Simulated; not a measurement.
Total energies of CoCl(CO)4 (CoC4ClO4) from the program at r2SCAN-D4/def2-TZVP, gas phase (1 Eh = 27.2114 eV = 2625.5 kJ/mol). The reference geometry is relaxed at r2SCAN-D4/def2-SVP.

```json
{"state": "charge 0 singlet", "geometry": "reference", "energy (Eh)": "-2296.37227"}
{"state": "charge 1 doublet", "geometry": "reference", "energy (Eh)": "-2296.03359"}
{"state": "charge 0 triplet", "geometry": "relaxed at r2SCAN-D4/def2-SVP", "energy (Eh)": "-2296.34569"}
{"state": "free Co atom (quartet)", "geometry": "–", "energy (Eh)": "-1382.70371"}
{"state": "free Cl atom (doublet)", "geometry": "–", "energy (Eh)": "-460.11688"}
{"state": "free C atom (triplet)", "geometry": "–", "energy (Eh)": "-37.83292"}
{"state": "free O atom (triplet)", "geometry": "–", "energy (Eh)": "-75.05861"}
```

Problem. Work out the vertical ionisation energy to the doublet.

Solution. E(charge 1 doublet) − E(charge 0 singlet) = -2296.03359 − (-2296.37227) = 0.33868 Eh = 9.22 eV. For comparison, −ε of the highest occupied level is 6.68 eV at this level, 2.54 eV less.

Problem. Which of the charge 0 states is lowest, and how far above it are the others?

Solution. The singlet. triplet: -2296.34569 − (-2296.37227) = 0.02658 Eh = 69.8 kJ/mol.

Problem. What is the binding energy per atom against free atoms?

Solution. Atoms: 1 × (-1382.70371) + 1 × (-460.11688) + 4 × (-37.83292) + 4 × (-75.05861) = -2294.38671 Eh. Binding: -2294.38671 − (-2296.37227) = 1.98556 Eh = 54.03 eV, or 5.40 eV for each of 10 atoms (no zero-point energy, no counterpoise term).

Time and hardware: 3 timed runs behind this (r2SCAN-D4/def2-TZVP single point; inputs of 10 atoms) took 12 to 72 s of wall time each, on 4 threads of Arm Neoverse V1. Launch command: `dft run in.yaml --threads 4 --pin off --events-out ev --progress --plain --max-ram 4787MiB`. The hosts were shared, so the times are rough. The program was a development build.
